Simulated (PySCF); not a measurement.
## Frontier levels across methods

C4H7ClSi.
Cartesian coordinates in Å at the PBE0-D3(BJ)/def2-SVP level; atoms count from 1:
```
atom  x, y, z in Å
Si1   -1.8340    0.1058    0.2777
C2     0.0226    0.2107    0.6227
C3     0.8260    1.0993   -0.3064
C4     1.5307    0.0641   -0.7863
Cl5    2.7460   -0.0924   -1.9799
C6     0.8777   -0.9806    0.0685
H7    -2.4704   -0.9263    1.1545
H8    -2.0467   -0.2692   -1.1541
H9    -2.4881    1.4247    0.5401
H10    0.1923    0.4039    1.6974
H11    0.8147    2.1715   -0.5078
H12    1.5309   -1.4557    0.8167
H13    0.3271   -1.7649   -0.4778
```

Basis pcSseg-1 throughout (PySCF), one geometry. Geometry: PBE0-D3(BJ)/def2-SVP; no solvent, vibrations or thermal averaging.

**Question.** How do the orbital energies, the gap and the dipole change with the method?

**Answer.** 
| method | kind | HOMO (eV) | LUMO (eV) | gap (eV) | μ (D) | SCF cycles |
| --- | --- | --- | --- | --- | --- | --- |
| BLYP | GGA | -5.75 | -0.90 | 4.86 | 1.22 | 14 |
| B97-D | GGA | -5.88 | -0.96 | 4.92 | 1.28 | 14 |
| OPBE | GGA | -5.92 | -0.95 | 4.97 | 1.29 | 14 |
| PBE | GGA | -5.93 | -1.05 | 4.88 | 1.25 | 14 |
| KT2 | GGA | -5.96 | -1.04 | 4.92 | 1.28 | 15 |
| KT3 | GGA | -5.96 | -1.00 | 4.96 | 1.25 | 15 |
| BP86 | GGA | -6.03 | -1.15 | 4.88 | 1.28 | 14 |
| LDA | LDA | -6.08 | -1.26 | 4.82 | 1.30 | 14 |
| B97-2 | global hybrid | -6.81 | -0.14 | 6.67 | 1.37 | 13 |
| B3LYP | global hybrid | -6.82 | -0.29 | 6.52 | 1.32 | 14 |
| PBE0 | global hybrid | -7.05 | -0.09 | 6.96 | 1.38 | 13 |
| mPW1PW91 | global hybrid | -7.08 | -0.11 | 6.97 | 1.39 | 13 |
| BHandHLYP | global hybrid | -8.00 | 1.02 | 9.03 | 1.45 | 12 |
| CAM-B3LYP | range-separated hybrid | -8.30 | 1.08 | 9.38 | 1.39 | 12 |
| wB97X-D | range-separated hybrid | -8.86 | 1.68 | 10.55 | 1.47 | 13 |
| HF | Hartree–Fock | -9.44 | 3.70 | 13.15 | 1.59 | 11 |
| LC-wPBE | range-separated hybrid | -9.66 | 2.17 | 11.84 | 1.47 | 13 |

The HOMO spans 3.91 eV, from BLYP down to LC-wPBE, and the gap runs from 4.82 eV (LDA) to 13.15 eV (HF). Over the methods BLYP (0 %), B97-D (0 %), OPBE (0 %), PBE (0 %), KT2 (0 %), KT3 (0 %), BP86 (0 %), LDA (0 %), B97-2 (21 %), B3LYP (20 %), PBE0 (25 %), mPW1PW91 (25 %), BHandHLYP (50 %), HF (100 %), a straight line through the gap against the share of exact exchange rises by 0.82 eV for each 10 % (correlation coefficient 1.000). The dipole ranges from 1.22 D (BLYP) to 1.59 D (HF). This basis has no diffuse functions.

Time and hardware: 17 timed runs behind this (inputs of 13 atoms) needed 11 to 37 s of wall time each (median 28 s), on one thread of Arm Neoverse N1. For example: HF/pcSseg-1 NMR shielding, 11 s; B97-2/pcSseg-1 NMR shielding, 20 s; LDA/pcSseg-1 NMR shielding, 24 s; BLYP/pcSseg-1 NMR shielding, 29 s; B97-D/pcSseg-1 NMR shielding, 30 s; LC-wPBE/pcSseg-1 NMR shielding, 37 s. Each time covers all that its run computed. The hosts were shared with other jobs, which can slow a run.
